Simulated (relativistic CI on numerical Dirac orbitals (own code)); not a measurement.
## Electric-dipole lines of Rf LXXXIII

Calculated at this level of theory: Dirac-Coulomb-Breit CI, orbitals from a KLI potential per configuration, a model potential for QED, unscaled Slater integrals (own radial code, finite nucleus).

Configurations in the expansion (outside the closed core [Ne]): 3s2 3p6 3d4, 3s2 3p5 3d5, 3s2 3p4 3d6, 3s 3p6 3d5, 3p6 3d6, 3s 3p5 3d6, 3s2 3p6 3d3 4s, 3s2 3p6 3d3 4p, 3s2 3p6 3d3 4d, 3s2 3p5 3d4 4s, 3s2 3p6 3d3 4f, 3s2 3p6 3d2 4s2, 3s2 3p6 3d2 4s 4p, 3s2 3p6 3d2 4s 4d, 3s2 3p6 3d3 5s, 3s 3p6 3d4 4s. Levels of other configurations are missing.

```
λ vac (nm)                   Lower                    Upper   A (s⁻¹)        gf  Branching (%)
    1.3505    3s2 3p6 3d4 3H_4 [8]  3s2 3p5 3d5 3G°_3 [121]  4.32e+12  8.27e-01           60.2
    1.3549   3s2 3p6 3d4 3F_4 [17]  3s2 3p5 3d5 3D°_3 [135]  7.54e+12  1.45e+00           93.6
    1.3554    3s2 3p6 3d4 5D_2 [6]  3s2 3p5 3d5 5P°_1 [116]  7.28e+12  6.01e-01           83.3
    1.3559   3s2 3p6 3d4 1I_6 [11]  3s2 3p5 3d5 3G°_5 [124]  6.71e+12  2.04e+00           90.6
    1.3571    3s2 3p6 3d4 1D_2 [4]   3s2 3p5 3d5 3D°_1 [68]  7.57e+12  6.27e-01           95.0
    1.3593   3s2 3p6 3d4 3H_6 [26]  3s2 3p5 3d5 3G°_5 [174]  7.70e+12  2.35e+00           89.4
    1.3600    3s2 3p6 3d4 3F_3 [5]   3s2 3p5 3d5 3D°_2 [69]  7.04e+12  9.76e-01           94.9
    1.3618    3s2 3p6 3d4 5D_1 [2]   3s2 3p5 3d5 3D°_1 [60]  7.66e+12  6.39e-01           98.1
    1.3618    3s2 3p6 3d4 1G_4 [3]   3s2 3p5 3d5 1G°_4 [65]  7.48e+12  1.87e+00           90.0
    1.3625  3s2 3p5 3d5 3F°_4 [20]   3s2 3p4 3d6 3F_4 [144]  4.70e+12  1.18e+00           64.4
    1.3647   3s2 3p6 3d4 3H_5 [10]  3s2 3p5 3d5 3G°_4 [119]  5.97e+12  1.50e+00           80.9
    1.3661    3s2 3p6 3d4 1G_4 [3]   3s2 3p5 3d5 3F°_3 [63]  5.44e+12  1.07e+00           76.8
    1.3686    3s2 3p6 3d4 3F_3 [5]   3s2 3p5 3d5 3F°_3 [67]  5.70e+12  1.12e+00           79.5
    1.3722    3s2 3p6 3d4 3P_0 [1]   3s2 3p5 3d5 3D°_1 [23]  6.80e+12  5.76e-01           98.9
    1.3756    3s2 3p6 3d4 1D_2 [4]   3s2 3p5 3d5 3D°_2 [66]  6.14e+12  8.71e-01           82.8
    1.3894   3s2 3p6 3d4 3H_5 [10]  3s2 3p5 3d5 3H°_5 [111]  5.22e+12  1.66e+00           82.5
    1.3904   3s2 3p6 3d4 3F_4 [17]  3s2 3p5 3d5 3F°_4 [131]  5.39e+12  1.41e+00           80.8
    1.3921   3s2 3p6 3d4 1I_6 [11]  3s2 3p5 3d5 1I°_6 [113]  5.69e+12  2.15e+00           92.9
    1.4091    3s2 3p6 3d4 1G_4 [3]   3s2 3p5 3d5 3G°_5 [56]  1.56e+12  5.10e-01           97.5
    1.4178    3s2 3p6 3d4 3F_3 [5]   3s2 3p5 3d5 3G°_4 [59]  2.29e+12  6.21e-01           83.7
```

Terms are leading LS components. Brackets give the number of a level in order of energy, since labels repeat. The list gives strong lines, with weight on those to low levels, without lines whose two gauges differ by over a factor of 2.5, among the lowest 200 of 2439 levels, so that lines to higher ones, which can be the strongest, are missing. Levels whose partners in the same complex of configurations lie outside the list can be far off, and so can their lines. Rates are taken at the computed energies, electric ones in the length gauge.

At this charge energies of transitions that change n are usually good to better than 1 %, and those within a shell (Δn = 0) to a few per cent.

LS names give the leading component of a level, which can be under half, so a name can repeat, a term be missing and a line seem to break the LS rules.

The run behind this took 0.97 s of wall time on one thread (processor not recorded).
